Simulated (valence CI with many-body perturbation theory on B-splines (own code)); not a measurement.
**Energy levels of Lr96+**

Computed by relativistic CI+MBPT: five valence electrons over a frozen Dirac-Fock core [He], a basis of 9 s, 9 p, 8 d, 6 f, 3 g, 1 h functions for each j, with the one-electron correlation potential Σ1, the two-electron term Σ2, the three-electron term Σ3, Breit, model QED; selected CI, second order for the rest (own B-spline code, finite nucleus).

The last digits are not significant, and no measured levels were compared; by estimate large intervals hold to a few tenths of a per cent, small ones and those within an open d or f shell to about a per cent. Among the levels kept, up to 1500 cm⁻¹ of a level comes from second order outside the variational space, and about a tenth of that is noise between levels of different J, which matters for small intervals.

Levels 1 to 45 of 79, with energies above the lowest level, (2s^2 2p1/2^2 2p3/2) J=3/2. "Leading %" is the weight of the configuration and term that name the level; weights of strongly mixed levels are sums over their largest components and can fall short. In the jj column 3d3/2^4 stands for four electrons in 3d with j = 3/2.

| No. | Configuration | Term | J | E (Ry) | Leading % | g | Second component | Leading jj |
| --- | --- | --- | --- | --- | --- | --- | --- | --- |
| 1 | 2s2.2p3 | 2P° | 3/2 | 0.0 | 50 | 1.266 | 28 % 2s2.2p3 2D° | 2s^2 2p1/2^2 2p3/2 (100 %) |
| 2 | 2s2.2p3 | 4S° | 3/2 | 516.6 | 56 | 1.403 | 44 % 2s2.2p3 2D° | 2s^2 2p1/2 2p3/2^2 (100 %) |
| 3 | 2s2.2p3 | 2D° | 5/2 | 517.8 | 100 | 1.120 |  | 2s^2 2p1/2 2p3/2^2 (100 %) |
| 4 | 2s2.2p3 | 2P° | 1/2 | 525.0 | 100 | 0.553 |  | 2s^2 2p1/2 2p3/2^2 (100 %) |
| 5 | 2s.2p4 | 4P | 5/2 | 560.4 | 68 | 1.392 | 32 % 2s.2p4 2D | 2s 2p1/2^2 2p3/2^2 (100 %) |
| 6 | 2s.2p4 | 2S | 1/2 | 573.4 | 66 | 1.906 | 23 % 2s.2p4 4P | 2s 2p1/2^2 2p3/2^2 (100 %) |
| 7 | 2s.2p4 | 2P | 3/2 | 573.5 | 54 | 1.136 | 34 % 2s.2p4 2D | 2s 2p1/2^2 2p3/2^2 (100 %) |
| 8 | 2s2.2p3 | 2P° | 3/2 | 1044.4 | 50 | 1.258 | 28 % 2s2.2p3 2D° | 2s^2 2p3/2^3 (99 %) |
| 9 | 2s.2p4 | 4P | 3/2 | 1081.6 | 87 | 1.564 | 9 % 2s.2p4 2D | 2s 2p1/2 2p3/2^3 (100 %) |
| 10 | 2s.2p4 | 2D | 5/2 | 1084.6 | 68 | 1.243 | 32 % 2s.2p4 4P | 2s 2p1/2 2p3/2^3 (100 %) |
| 11 | 2s.2p4 | 2D | 3/2 | 1093.9 | 58 | 0.949 | 42 % 2s.2p4 2P | 2s 2p1/2 2p3/2^3 (100 %) |
| 12 | 2s.2p4 | 2P | 1/2 | 1094.0 | 66 | 1.298 | 34 % 2s.2p4 4P | 2s 2p1/2 2p3/2^3 (100 %) |
| 13 | 2p5 | 2P° | 3/2 | 1142.4 | 99 | 1.262 |  | 2p1/2^2 2p3/2^3 (99 %) |
| 14 | 2s2.2p2.3s | 4P | 1/2 | 1217.1 | 45 | 1.960 | 33 % 2s2.2p2.3s 2S | 2s^2 2p1/2^2 3s (100 %) |
| 15 | 2s2.2p2.3p | 2P° | 1/2 | 1230.4 | 48 | 0.619 | 37 % 2s2.2p2.3p 4D° | 2s^2 2p1/2^2 3p1/2 (100 %) |
| 16 | 2s2.2p2.3p | 2P° | 3/2 | 1383.9 | 36 | 1.303 | 19 % 2s2.2p2.3p 4D° | 2s^2 2p1/2^2 3p3/2 (100 %) |
| 17 | 2s2.2p2.3d | 2D | 3/2 | 1393.6 | 44 | 0.767 | 31 % 2s2.2p2.3d 4F | 2s^2 2p1/2^2 3d3/2 (100 %) |
| 18 | 2s2.2p2.3d | 2D | 5/2 | 1427.5 | 38 | 1.172 | 18 % 2s2.2p2.3d 4D | 2s^2 2p1/2^2 3d5/2 (100 %) |
| 19 | 2s.2p4 | 4P | 1/2 | 1615.4 | 43 | 1.872 | 34 % 2s.2p4 2S | 2s 2p3/2^4 (100 %) |
| 20 | 2p5 | 2P° | 1/2 | 1663.9 | 100 | 0.553 |  | 2p1/2 2p3/2^4 (100 %) |
| 21 | 2s2.2p2.3s | 4P | 3/2 | 1737.0 | 88 | 1.621 | 9 % 2s2.2p2.3s 2P | 2s^2 2p1/2 2p3/2 3s (100 %) |
| 22 | 2s2.2p2.3s | 2D | 5/2 | 1738.0 | 66 | 1.261 | 34 % 2s2.2p2.3s 4P | 2s^2 2p1/2 2p3/2 3s (100 %) |
| 23 | 2s2.2p2.3s | 2P | 1/2 | 1738.1 | 67 | 1.264 | 33 % 2s2.2p2.3s 4P | 2s^2 2p1/2 2p3/2 3s (100 %) |
| 24 | 2s2.2p2.3s | 2D | 3/2 | 1739.0 | 64 | 0.901 | 35 % 2s2.2p2.3s 2P | 2s^2 2p1/2 2p3/2 3s (100 %) |
| 25 | 2s2.2p2.3p | 4P° | 1/2 | 1749.8 | 50 | 1.707 | 28 % 2s2.2p2.3p 4D° | 2s^2 2p1/2 2p3/2 3p1/2 (100 %) |
| 26 | 2s2.2p2.3p | 4D° | 3/2 | 1750.1 | 53 | 1.084 | 24 % 2s2.2p2.3p 2D° | 2s^2 2p1/2 2p3/2 3p1/2 (100 %) |
| 27 | 2s2.2p2.3p | 2F° | 5/2 | 1750.6 | 51 | 0.994 | 30 % 2s2.2p2.3p 2D° | 2s^2 2p1/2 2p3/2 3p1/2 (100 %) |
| 28 | 2s2.2p2.3p | 2P° | 3/2 | 1757.4 | 43 | 1.261 | 23 % 2s2.2p2.3p 2D° | 2s^2 2p1/2 2p3/2 3p1/2 (99 %) |
| 29 | 2s.2p3.3s | 4P° | 5/2 | 1776.3 | 50 | 1.534 | 23 % 2s.2p3.3s 6S° | 2s 2p1/2^2 2p3/2 3s (100 %) |
| 30 | 2s.2p3.3s | 2P° | 3/2 | 1780.1 | 36 | 1.363 | 22 % 2s.2p3.3s 4S° | 2s 2p1/2^2 2p3/2 3s (99 %) |
| 31 | 2s.2p3.3s | 2P° | 1/2 | 1787.9 | 44 | 0.809 | 29 % 2s.2p3.3s 4D° | 2s 2p1/2^2 2p3/2 3s (100 %) |
| 32 | 2s.2p3.3s | 2P° | 3/2 | 1789.4 | 41 | 1.342 | 20 % 2s.2p3.3s 4S° | 2s 2p1/2^2 2p3/2 3s (100 %) |
| 33 | 2s.2p3.3p | 2D | 5/2 | 1790.5 | 27 | 1.268 | 19 % 2s.2p3.3p 4D | 2s 2p1/2^2 2p3/2 3p1/2 (100 %) |
| 34 | 2s.2p3.3p | 4P | 3/2 | 1790.8 | 30 | 1.591 | 19 % 2s.2p3.3p 6P | 2s 2p1/2^2 2p3/2 3p1/2 (100 %) |
| 35 | 2s.2p3.3p | 2P | 1/2 | 1800.8 | 33 | 1.313 | 18 % 2s.2p3.3p 4P | 2s 2p1/2^2 2p3/2 3p1/2 (92 %) |
| 36 | 2s.2p3.3p | 2D | 3/2 | 1801.1 | 37 | 0.936 | 20 % 2s.2p3.3p 4F | 2s 2p1/2^2 2p3/2 3p1/2 (100 %) |
| 37 | 2s2.2p2.4s | 4P | 1/2 | 1804.2 | 41 | 1.918 | 30 % 2s2.2p2.4s 2S | 2s^2 2p1/2^2 4s (92 %) |
| 38 | 2s2.2p2.4p | 2P° | 1/2 | 1809.2 | 48 | 0.641 | 37 % 2s2.2p2.4p 4D° | 2s^2 2p1/2^2 4p1/2 (100 %) |
| 39 | 2s2.2p2.4p | 2P° | 3/2 | 1872.6 | 37 | 1.317 | 19 % 2s2.2p2.4p 4D° | 2s^2 2p1/2^2 4p3/2 (100 %) |
| 40 | 2s2.2p2.4d | 2D | 3/2 | 1876.3 | 44 | 0.781 | 31 % 2s2.2p2.4d 4F | 2s^2 2p1/2^2 4d3/2 (100 %) |
| 41 | 2s2.2p2.4d | 2D | 5/2 | 1890.7 | 38 | 1.184 | 17 % 2s2.2p2.4d 4D | 2s^2 2p1/2^2 4d5/2 (100 %) |
| 42 | 2s2.2p2.4f | 2F° | 5/2 | 1892.3 | 43 | 0.840 | 29 % 2s2.2p2.4f 4G° | 2s^2 2p1/2^2 4f5/2 (100 %) |
| 43 | 2s2.2p2.4f | 2F° | 7/2 | 1898.7 | 38 | 1.128 | 17 % 2s2.2p2.4f 2G° | 2s^2 2p1/2^2 4f7/2 (100 %) |
| 44 | 2s2.2p2.3p | 4D° | 5/2 | 1902.6 | 50 | 1.385 | 36 % 2s2.2p2.3p 4P° | 2s^2 2p1/2 2p3/2 3p3/2 (100 %) |
| 45 | 2s2.2p2.3p | 2P° | 1/2 | 1902.9 | 38 | 1.536 | 29 % 2s2.2p2.3p 4P° | 2s^2 2p1/2 2p3/2 3p3/2 (100 %) |

The ionisation energy to 2s2.2p2 3P_0 of the next ion comes out as 33901 eV (NIST: 33900 ± 400 eV (theoretical)). All 79 levels together are meant to be complete up to 1979.3 Ry.

Run time: the run behind this took 3.7 min of wall time on one thread of Intel Xeon Platinum 8259CL (Skylake/Cascade Lake). The host was shared with other jobs.
